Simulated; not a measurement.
Reactions of AlH5O2Si, SMILES `[OH][AlH][SiH2]O`.

Gas-phase electronic energies from the program, PBE0-D4/def2-TZVP geometries. CBS: MP2 limit from def2 TZ/QZ plus the TZ coupled-cluster correction, frozen cores. This one scheme is used for every species. For Ge, Se outer-core shells are correlated without core-valence functions, which leaves a few kJ/mol of doubt a bond. Scalar relativity is left out up to krypton. Each species was taken in one conformer, which may not be the lowest. Close contacts that the SMILES don't draw, and that count in the energies: Se···Al 2.72 Å in `[OH][AlH][CH2][SeH]`.

Task: Order these by ΔE at CCSD(T)/CBS, lowest first. (An estimate is asked.)
A. `[OH][AlH][SiH2]O` + `CO[SiH2]N` → `CO[SiH2]N[SiH2]O` + `[OH][AlH2]`
B. `[OH][AlH][SiH2]O` + `NC(F)OCF` → `NC(F)[SiH2]O` + `[OH][AlH][O]CF`
C. `[OH][AlH][SiH2]O` + `CC(N)=S` → `C[SiH2][AlH][OH]` + `NC(O)=S`
D. `[OH][AlH][SiH2]O` + `OC[SeH]` → `[OH][AlH][CH2][SeH]` + `O[SiH2]O`
E. `[OH][AlH][SiH2]O` + `[SiH3][SeH]` → `[OH][AlH][SiH2][SeH]` + silanol
F. `[OH][AlH][SiH2]O` + `C=C[SiH2][SiH2]F` → `O[SiH2][AlH][F]` + `C=C[SiH2][SiH2]O`
G. `[OH][AlH][SiH2]O` + `[OH][GeH2][O][SiH3]` → `O[SiH2][O][GeH2][OH]` + `[OH][AlH][SiH3]`
H. `[OH][AlH][SiH2]O` + `N=C=O` → `O=C=N[SiH2]O` + `[OH][AlH2]`

Result: D (-2.40 eV), B (-1.74 eV), H (-1.23 eV), A (-0.91 eV), G (-0.47 eV), E (-0.23 eV), F (-0.10 eV), C (+0.64 eV).

Largest T1 diagnostic: 0.018, for `N=C=O`.

Wall-clock times of runs on species here (4 to 15 atoms): PBE0-D4/def2-TZVP relaxation (24 runs), 2.9 s to 1.9 min each on 2 to 4 threads, plus one NVIDIA H100 GPU for 3 of the runs; PBE0-D4/def2-TZVP vibrational analysis (18 runs), 16 s to 3.4 min each on 2 to 4 threads. They ran on various AMD EPYC, Arm Neoverse and Intel Xeon processors (where recorded). Some hosts and some GPUs were shared, and the program was a development build.
